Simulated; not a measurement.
`F[Si](Cl)(Cl)S[SiH2]Cl` + `C[S][Sn][F]` → `F[Si](F)(Cl)S[SiH2]Cl` + `C[S][Sn][Cl]`  (redistribution)

Calculated with an electronic-structure code (gas phase, PBE0-D4/def2-TZVP geometries, no zero-point term in ΔE). CCSD(T)/CBS adds triple-zeta CCSD(T) − MP2 to the extrapolated MP2 energy (def2 sets, frozen cores). Functionals use def2-TZVPP. B3LYP here is the variant with VWN-RPA as its local correlation; programs differ in this. Elements past krypton have def2 core potentials. For Sn outer-core shells are correlated without core-valence functions, which leaves a few kJ/mol of doubt a bond. Each species was taken in one conformer, which may not be the lowest.

| level | ΔE (kcal/mol) | difference from CCSD(T)/CBS |
| --- | --- | --- |
| PBE-D4 | -16.4 | 2.6 |
| r2SCAN-D4 | -18.4 | 0.6 |
| B3LYP-D4 | -19.0 | 0.0 |
| ωB97M-V | -18.0 | 1.0 |
| B2PLYP | -19.2 | -0.2 |
| r2SCAN | -18.5 | 0.5 |
| PBE0 | -18.5 | 0.5 |
| B3LYP | -19.2 | -0.2 |
| MP2/def2-TZVPP | -19.5 | -0.5 |
| CCSD/def2-TZVPP | -20.4 | -1.4 |
| CCSD(T)/def2-TZVPP | -19.8 | -0.8 |
| HF/def2-QZVPP | -23.4 | -4.4 |
| MP2/def2-QZVPP | -19.0 | 0.0 |
| SCS-MP2/def2-QZVPP | -19.2 | -0.2 |
| MP2/CBS(def2) | -18.7 | 0.3 |
| CCSD/CBS(def2) | -19.7 | -0.7 |
| CCSD(T)/CBS | -19.0 | 0 |

Largest T1 diagnostic among the species: 0.016.

From PBE to PBE0 (25 % exact exchange), in def2-TZVPP and without D4, ΔE moves by −1.9 kcal/mol. In def2-TZVPP, CCSD(T) changes the Hartree–Fock value by +3.7 kcal/mol (the triples alone add +0.7 kcal/mol) and MP2 changes it by +4.0 kcal/mol.

CCSD(T)/CBS has its own doubt, a few kJ/mol and more with outer-core shells, so smaller differences from it don't rank the levels.

Wall-clock times of runs on species here (7 to 9 atoms): PBE-D4/def2-TZVPP single point (4 runs), 3.1 to 9 s each on 2 threads, plus one NVIDIA H100 GPU for 2 of the runs; PBE0-D4/def2-TZVP vibrational analysis, 2.3 min on 2 threads. The processor was AMD EPYC 7R13 (where recorded). Some hosts and some GPUs were shared, so the times are rough. The program was a development build.
